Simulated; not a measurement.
All-electron atom: Mt4+ in [Rn] 5f14 6d5 (the NIST ground configuration). Method: non-relativistic Kohn-Sham, PBE, spin-polarised, spherical densities, point nucleus; open shells are filled with parallel spins first (spin-orbit coupling, left out, can overturn this in heavy ions); relativity is left out, which matters for an element this heavy; computed with a radial shooting solver on a logarithmic mesh with Libxc functionals.

Unscreened Slater integrals over Kohn-Sham orbitals (cm^-1). They are taken over the spin-up orbitals.

| integral | value |
|---|---|
| F0(6d,6d) | 118910 |
| F2(6d,6d) | 64866 |
| F4(6d,6d) | 44063 |
| F0(6d,6p) | 130450 |
| F2(6d,6p) | 68744 |
| G1(6d,6p) | 83422 |
| G3(6d,6p) | 52798 |
| F0(6d,6s) | 133980 |
| G2(6d,6s) | 60280 |
| F0(6d,5f) | 146990 |
| F2(6d,5f) | 44166 |
| F4(6d,5f) | 21945 |
| G1(6d,5f) | 14041 |
| G3(6d,5f) | 13117 |
| G5(6d,5f) | 10726 |
| F0(6p,6p) | 147540 |
| F2(6p,6p) | 81600 |
| F0(6p,6s) | 153260 |
| G1(6p,6s) | 107080 |
| F0(6p,5f) | 176020 |
| F2(6p,5f) | 65006 |
| G2(6p,5f) | 25684 |
| G4(6p,5f) | 21412 |
| F0(6s,6s) | 159940 |
| F0(6s,5f) | 187730 |
| G3(6s,5f) | 29232 |
| F0(5f,5f) | 267710 |
| F2(5f,5f) | 136820 |
| F4(5f,5f) | 91310 |
| F6(5f,5f) | 67900 |

Derived for the open shells (J is the average intra-shell exchange parameter used in DFT+U). 6d: Racah B = F2/49 - 5 F4/441 = 824.2 cm^-1, C = 35 F4/441 = 3497 cm^-1, C/B = 4.24, F4/F2 = 0.679, J = (F2 + F4)/14 = 7781 cm^-1.

The calculation behind this took 0.5 s on one thread (processor not recorded).
